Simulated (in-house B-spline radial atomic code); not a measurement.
Orbital energies and mean radii along the 105-electron series, configuration 1s2 2s2 2p6 3s2 3p6 3d10 4s2 4p6 4d10 4f14 5s2 5p6 5d10 5f14 6s2 6p6 6d3/2(4) 6d5/2(1). The effective charge is n√(-2ε), a non-relativistic measure. Computed with a radial B-spline atomic code at the basis-set limit: Dirac-Hartree-Fock, jj configuration that fills j = l - 1/2 first, finite nuclei.

For ions that NIST doesn't list, the configuration is carried over from the isoelectronic series.

| ion | Z | energy of 6p1/2 (Eh) | mean radius of 6p1/2 (bohr) | energy of 5f5/2 (Eh) | mean radius of 5f5/2 (bohr) | energy of 6s1/2 (Eh) | mean radius of 6s1/2 (bohr) | effective charge of 6p1/2 |
| --- | --- | --- | --- | --- | --- | --- | --- | --- |
| Mt4+ | 109 | -4.9595 | 1.0899 | -4.0192 | 0.7662 | -6.3152 | 1.0122 | 18.897 |
| Ds5+ | 110 | -5.7886 | 1.0553 | -4.9053 | 0.74209 | -7.1998 | 0.98447 | 20.415 |
| Rg6+ | 111 | -6.6722 | 1.0225 | -5.8495 | 0.71986 | -8.1408 | 0.95788 | 21.918 |
| Cn7+ | 112 | -7.6084 | 0.99148 | -6.8486 | 0.69926 | -9.1353 | 0.93244 | 23.405 |
| Fl9+ | 114 | ? | ? | ? | ? | ? | ? | ? |
| Mc10+ | 115 | ? | ? | ? | ? | ? | ? | ? |
| Lv11+ | 116 | -11.863 | 0.88294 | -11.355 | 0.62965 | -13.63 | 0.84102 | 29.226 |
| Ts12+ | 117 | -13.054 | 0.85906 | -12.603 | 0.61478 | -14.881 | 0.82048 | 30.657 |
| Og13+ | 118 | -14.296 | 0.83627 | -13.897 | 0.60072 | -16.183 | 0.80076 | 32.083 |

Task: Fill in the row of Fl9+.

Result: energy of 6p1/2 (Eh): -9.6343; mean radius of 6p1/2 (bohr): 0.93438; energy of 5f5/2 (Eh): -9.0029; mean radius of 5f5/2 (bohr): 0.6622; energy of 6s1/2 (Eh): -11.28; mean radius of 6s1/2 (bohr): 0.88477; effective charge of 6p1/2: 26.338.

Task: Fill in the row of Mc10+.

Result: energy of 6p1/2 (Eh): -10.723; mean radius of 6p1/2 (bohr): 0.90801; energy of 5f5/2 (Eh): -10.155; mean radius of 5f5/2 (bohr): 0.64542; energy of 6s1/2 (Eh): -12.43; mean radius of 6s1/2 (bohr): 0.86242; effective charge of 6p1/2: 27.786.

Task: How does the screening of 6p1/2 change?

Result: Z less the effective charge goes from 90.10 at Z = 109 to 85.92 at Z = 118.

Run times: 9 timed runs behind this took 1.2 to 2 s of wall time each (median 1.8 s), on one thread (processor not recorded).
